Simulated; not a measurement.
Consider the isomerisation: `C[SiH2]BS` → `[SiH3]CBS`.

Gas-phase electronic energies from the program, PBE0-D4/def2-TZVP geometries. CCSD(T)/CBS adds triple-zeta CCSD(T) − MP2 to the extrapolated MP2 energy (def2 sets, frozen cores). Functionals use def2-TZVPP. B3LYP here is the variant with VWN-RPA as its local correlation; programs differ in this. HSE06 is defined as in plane-wave codes. Each species was taken in one conformer, which may not be the lowest.

| level | ΔE (eV) |
| --- | --- |
| BLYP-D4 | -0.26 |
| PBE0-D4 | -0.25 |
| B3LYP-D4 | -0.28 |
| r2SCANh-D4 | -0.28 |
| BHLYP-D4 | -0.31 |
| B2PLYP | -0.29 |
| HSE06 | -0.24 |
| LC-ωPBE | -0.27 |

**Question.** What does CCSD(T)/CBS give? (Best estimate.)

**Answer.** Computed: -0.28 eV. The listed levels differ from it by 0.02, 0.03, 0.00, 0.00, -0.03, -0.01, 0.04, 0.01 eV.

**Question.** What do rigid-rotor, harmonic-oscillator terms from PBE0-D4/def2-TZVP frequencies (298.15 K, 1 bar) make of the CCSD(T)/CBS value? (Best estimate.)

**Answer.** The program gave: ΔZPE = -0.04 eV, ΔH = -0.33 eV, ΔS = -8 J/(mol·K), ΔG = -0.31 eV. Modes under 50 cm⁻¹ make the entropy rough.

Largest T1 diagnostic among the species: 0.014.

From BLYP to BHLYP (50 % exact exchange), in def2-TZVPP and without D4, ΔE moves by −0.07 eV. Leaving LDA and LC-ωPBE aside and taking each functional with its dispersion term where it has one, the values, not all of them listed here, spread over 0.10 eV, from ωB97M-V to PBE-D4. LDA lies −0.07 eV from PBE without D4.

CCSD(T)/CBS has its own doubt, a few kJ/mol and more with outer-core shells, so smaller differences from it don't rank the levels.

Wall times of runs on species here (11 atoms): BLYP-D4/def2-TZVPP single point (2 runs), 2.4 to 3.4 s each; LC-wPBE/def2-TZVPP single point (2 runs), 2.8 to 4.3 s each; BHLYP-D4/def2-TZVPP single point (2 runs), 3.1 to 5.5 s each; B97M-V/def2-TZVPP single point (2 runs), 9 to 15 s each; PBE0-D4/def2-TZVP relaxation (2 runs), 24 to 56 s each; CCSD(T)/def2-TZVPP single point (2 runs), 4.4 to 7.6 min each. They ran on 2 threads of AMD EPYC 9B14 or Arm Neoverse V1. The hosts were shared, and the program was a development build.
